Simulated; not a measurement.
A nudged elastic band was laid between two geometries of ClH + H4Sn (7 atoms, charge 0, multiplicity 1).

Method: RKS PBE0-D4/def2-SVP.

* movable images: 5
* climbing image: yes
* spring: 5.0 eV/Å²
* optimiser: quadratic models (default)
* start path: through a guess of the saddle point
* force threshold: 0.05 eV/Å
* iteration limit: 60
* end points: relaxed

Initial state:

```xyz
7
Properties=species:S:1:pos:R:3
Sn 0.311 0.000 -0.150
H 0.311 0.000 1.566
H 1.939 0.000 -0.681
H -0.474 1.406 -0.719
H -0.474 -1.406 -0.719
Cl -3.109 0.000 1.596
H -2.109 0.000 2.405
```

Final state:

```xyz
7
Properties=species:S:1:pos:R:3
Sn -0.417 0.000 -0.758
H -0.087 0.000 3.515
H 0.926 0.000 0.295
H -0.517 1.420 -1.700
H -0.517 -1.420 -1.700
Cl -2.330 0.000 0.629
H -0.664 0.000 3.017
```

Question: Which bonds break or form, and what moves?

Answer: Bonds broken: Sn1–H2, Cl6–H7. Bonds formed: Sn1–Cl6, H2–H7. ClH + H4Sn becomes ClH3Sn + H2.

Question: What energy profile does the band end with?

Answer: The forces met the threshold. The highest image is number 2 of 0 to 6, 1.22 eV above the first end and 1.83 eV above the last; the last end lies 0.61 eV below the first. A vibrational analysis at the climbing image gives one clearly imaginary mode, 1011i cm⁻¹: a first-order saddle point. The orbitals stay closed-shell, which can raise the energy where a bond breaks towards radicals; this wasn't checked here.

```csv
image,path coordinate (Å),energy (eV),Sn1–H2 (Å),Cl6–H7 (Å),Sn1–Cl6 (Å)
0,0.00,0.00,1.72,1.29,3.84
1,0.94,0.11,1.74,1.31,3.40
2,1.88,1.22,2.00,1.69,2.77
3,2.60,0.32,2.44,2.11,2.47
4,3.32,-0.34,2.97,2.39,2.38
5,4.04,-0.58,3.61,2.68,2.37
6,4.76,-0.61,4.29,2.91,2.36
```

Question: What is the geometry of the highest image?

Answer: 
```xyz
7
Properties=species:S:1:pos:R:3
Sn -0.192 0.000 -0.128
H -0.036 0.000 1.861
H 1.536 0.000 -0.027
H -0.691 1.480 -0.798
H -0.691 -1.480 -0.798
Cl -2.560 0.000 1.309
H -0.973 0.000 1.878
```

Question: What are the harmonic wavenumbers there?

Answer: 1011i, 43, 260, 488, 545, 668, 727, 746, 949, 1020, 1395, 1878, 1969, 1998, 2097 cm⁻¹.

The band took 20 iterations and of the order of 4 core-minutes.

Time of the run: 2.2 min on 2 threads of Arm Neoverse V1 (shared host), peak memory 0.14 GiB.
